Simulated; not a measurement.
Reaction (ligand exchange at the Si–C bond): `NBC(N)[SiH3]` + `CN[SiH2]O` → `CN([SiH3])[SiH2]O` + `NBCN`

Calculated with an electronic-structure code (gas phase, PBE0-D4/def2-TZVP geometries, no zero-point term in ΔE). CBS: MP2 limit from def2 TZ/QZ plus the TZ coupled-cluster correction, frozen cores. DFT in def2-TZVPP. B3LYP here is the variant with VWN-RPA as its local correlation; programs differ in this. Each species was taken in one conformer, which may not be the lowest.

```csv
level,ΔE (eV)
PBE-D4,-0.41
ωB97X-V,-0.50
r2SCAN,-0.47
B3LYP,-0.51
CCSD/def2-TZVPP,-0.54
HF/def2-QZVPP,-0.64
MP2/def2-QZVPP,-0.54
MP2/CBS(def2),-0.54
```

Question: What does CCSD(T)/CBS give? (Best estimate.)

Answer: the program gave: -0.53 eV. The listed levels differ from it by 0.12, 0.03, 0.06, 0.02, -0.01, -0.11, -0.01, -0.01 eV.

Largest T1 diagnostic among the species: 0.012.

In def2-TZVPP, CCSD(T) changes the Hartree–Fock value by +0.10 eV (the triples alone add +0.02 eV) and MP2 changes it by +0.09 eV. From PBE to PBE0 (25 % exact exchange), in def2-TZVPP and without D4, ΔE moves by −0.04 eV.

CCSD(T)/CBS has its own doubt, a few kJ/mol and more with outer-core shells, so smaller differences from it don't rank the levels.

Wall times of runs on species here: CCSD(T)/def2-TZVPP single point (4 runs), 11 s to 5.7 min each. They ran on 2 to 4 threads of various AMD EPYC, Arm Neoverse and Intel Xeon processors, plus one NVIDIA H100 GPU for one of the runs. Shared hosts and GPUs; development build.
